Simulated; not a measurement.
Reactions of CH₆FGaOSi (`[OH][Ga]([F])[CH2][SiH3]`).

Isolated molecules relaxed with PBE0-D4/def2-TZVP; ΔE leaves out vibrations. CBS: MP2 limit from def2 TZ/QZ plus the TZ coupled-cluster correction, frozen cores. This one scheme is used for every species. DFT in def2-TZVPP. B3LYP here is the variant with VWN-RPA as its local correlation; programs differ in this. Elements past krypton have def2 core potentials. For Ga, In outer-core shells are correlated without core-valence functions, which leaves a few kJ/mol of doubt a bond. Scalar relativity is left out up to krypton. Each species was taken in one conformer, which may not be the lowest.

```
                                                                                         reaction  PBE-D4 (kcal/mol)  ωB97M-V (kcal/mol)  MP2/CBS(def2) (kcal/mol)  B3LYP-D4 (kcal/mol)
`[OH][Ga]([F])[CH2][SiH3]` + `[CH3][InH][CH2]O` → `[CH3][InH][CH2][SiH3]` + `O[CH2][Ga]([OH])[F]`               -1.5                -1.2                      -1.4                 -1.0
                `[OH][Ga]([F])[CH2][SiH3]` + `COC(=O)O` → `O=C(O)O[SiH3]` + `C[CH2][Ga]([OH])[F]`              -22.9               -24.9                     -26.7                -24.9
                `[OH][Ga]([F])[CH2][SiH3]` + `BCO[SiH3]` → `[OH][Ga]([F])[O][SiH3]` + `BCC[SiH3]`              -20.6               -22.1                     -25.2                -21.6
                        `[OH][Ga]([F])[CH2][SiH3]` + `CNCO` → `OCN[SiH3]` + `C[CH2][Ga]([OH])[F]`              -12.9               -13.9                     -14.9                -14.4
                            `[OH][Ga]([F])[CH2][SiH3]` + `CC` → `C[CH2][Ga]([OH])[F]` + `C[SiH3]`                3.3                 3.6                       4.1                  3.6
    `[OH][Ga]([F])[CH2][SiH3]` + `O[Si](O)(Cl)Cl` → `O[Si]([SiH3])(Cl)Cl` + `O[CH2][Ga]([OH])[F]`               48.0                56.5                      60.6                 52.8
```

**Question.** Give the CCSD(T)/CBS values in the same order. (Best estimate.)

**Answer.** The calculation gave: -1.1, -25.6, -23.4, -14.1, 3.9, 57.3 kcal/mol.

Largest T1 diagnostic: 0.014, for `O=C(O)O[SiH3]`.

Wall times of runs on species here (7 to 13 atoms): PBE-D4/def2-TZVPP single point (16 runs), 0.75 to 3.4 s each; PBE0-D4/def2-TZVPP single point (16 runs), 0.65 to 4.2 s each; B97M-V/def2-TZVPP single point (11 runs), 1.8 to 13 s each; wB97M-V/def2-TZVPP single point (16 runs), 2.7 to 17 s each; PBE0-D4/def2-TZVP vibrational analysis (11 runs), 18 s to 2.9 min each; CCSD(T)/def2-TZVPP single point (16 runs), 3.9 s to 6.4 min each. They ran on 2 to 4 threads of various AMD EPYC, Arm Neoverse and Intel Xeon processors (where recorded). Some hosts were shared, and the program was a development build.
